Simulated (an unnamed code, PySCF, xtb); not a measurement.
Gas-phase reaction 2 R1 → P1, each structure at its B3LYP-D3(BJ)/def2-SVP stationary point, reached from a drawn start (curvature not checked).
R1: AlCl3 (SMILES [Cl][Al]([Cl])[Cl]), charge 0, multiplicity 1.
P1, Al2Cl6 (SMILES [Cl][Al-]1([Cl])[Cl+][Al-]([Cl])([Cl])[Cl+]1) (charge 0, multiplicity 1):
```xyz
8

Al     1.611    -0.002     0.001
Al    -1.611     0.002    -0.001
Cl     0.002     1.631     0.004
Cl    -0.002    -1.631    -0.003
Cl     2.610    -0.007     1.835
Cl     2.612     0.001    -1.831
Cl    -2.612    -0.001     1.831
Cl    -2.609     0.007    -1.835
```

P less R. No zero-point or thermal terms.

Programs: unnamed code; PySCF for the D3/D4 terms; xtb for the GFN methods. All values are computed, each at the level named.

Q: One of these levels gives -28.14 kcal/mol for the reaction energy. Name it.
(A) PBE-D3(BJ)/def2-TZVPP
(B) HF/cc-pV(T+d)Z
(C) GFN2-xTB

A: C, GFN2-xTB. The others give -19.81 (HF/cc-pV(T+d)Z), -31.75 (PBE-D3(BJ)/def2-TZVPP)
